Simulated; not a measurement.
As II, configuration [Ar] 3d10 4s1 4p2 5p1 (not the ground configuration). Method: non-relativistic Kohn-Sham, TPSS, spin-polarised, spherical densities, point nucleus; open shells are filled with parallel spins first; meta-GGA in the generalised Kohn-Sham scheme; computed with a radial shooting solver on a logarithmic mesh with Libxc functionals.

X-ray form factor f0, the Fourier transform of the density (f0(0) = 32):

sin(theta)/lambda (1/angstrom),f0 (electrons)
0.05,31.058
0.1,29.405
0.15,27.823
0.2,26.137
0.25,24.399
0.3,22.733
0.4,19.682
0.5,16.920
0.6,14.460
0.8,10.675
1,8.343
1.25,6.758
1.5,5.855
2,4.538

Run time: the run behind this needed 0.18 s of wall time on one thread of Arm Neoverse V2. The host was shared, so the time is rough.
